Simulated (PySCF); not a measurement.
C₄H₄BN, SMILES C1N=CB1C#C.

Coordinates come from a B3LYP-D3(BJ)/def2-SVP optimisation. This is a generated structure with no PubChem entry under its InChIKey; it may be hypothetical.

Two levels are set side by side: PBE/def2-TZVP (PySCF) and r2SCAN/def2-TZVP (PySCF). Same geometry, gas phase. Differences are taken from unrounded values.

```
quantity                     r2SCAN
---------------------------  ------
orbital gap (eV)               3.38
highest occupied level (eV)   -6.26
lowest empty level (eV)       -2.88
dipole moment (D)              1.53
mean polarisability (bohr³)    65.2
```

What does PBE give, and how far is it from r2SCAN? (Estimate from the structure and the level; the computed values follow.)


```tsv
quantity	PBE	PBE minus r2SCAN
orbital gap (eV)	2.94	-0.43
highest occupied level (eV)	-6.03	0.23
lowest empty level (eV)	-3.08	-0.20
dipole moment (D)	1.42	-0.11
mean polarisability (bohr³)	66.8	1.5
```

Rough cost on one machine, each run with all the roots and properties that it gave: r2SCAN against PBE about 4 times.
